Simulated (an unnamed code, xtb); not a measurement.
One start relaxed at several levels (xtb for GFN2-xTB, else the unnamed code in def2-TZVP; the unnamed code runs restricted): C2H9FSi2 (intended: SMILES C[Si@H]([SiH3])CF), force-field geometry of the drawing.

```xyz
14

C     -1.5740    -0.6091     0.6709
Si     0.0190     0.3366     0.4428
Si     0.0885     1.1766    -1.6242
C      1.4705    -0.8104     0.6917
F      1.4403    -1.3214     1.9749
H     -1.6210    -1.4369    -0.0662
H     -2.4341     0.0739     0.5160
H     -1.6126    -1.0257     1.6983
H      0.0846     1.4327     1.4204
H      0.0223     0.0757    -2.5965
H      1.3436     1.9203    -1.8061
H     -1.0555     2.0787    -1.8223
H      1.4135    -1.6426    -0.0396
H      2.4148    -0.2485     0.5399
```
Charge 0, spin multiplicity 1.

Bonds are judged by distance (1.2 times the sum of covalent radii, 1.32 for bridging hydrogen, 1.5 where pieces are held stiffly; atoms across a flat four-ring of two O, N, S or halogen bridges, and doubly bridged s-block atoms, are not joined).

```tsv
level	first stationary point	lowering from it (kcal/mol)	final structure	point group	C–F bonds (Å)	C–Si bonds (Å)	Si–Si bonds (Å)	lowest mode (cm⁻¹)	rough cost (core-s, shared machine)
GFN2-xTB	very flat minimum (lowest mode 12 cm⁻¹; its symmetry is not resolved)	0.0	same bonds	C1	1.382	1.904 to 1.929	2.318	12	-
PBE	minimum	0.0	same bonds	C1	1.415	1.885 to 1.913	2.357	74	400
PBE0	minimum	0.0	same bonds	C1	1.394	1.873 to 1.901	2.348	76	800
```

GFN2-xTB: Another start of this set ends 0.96 kcal/mol lower at this level (same bonds; that end against this one: another conformation, F–C–Si–Si torsions 52° against 179°; C1).
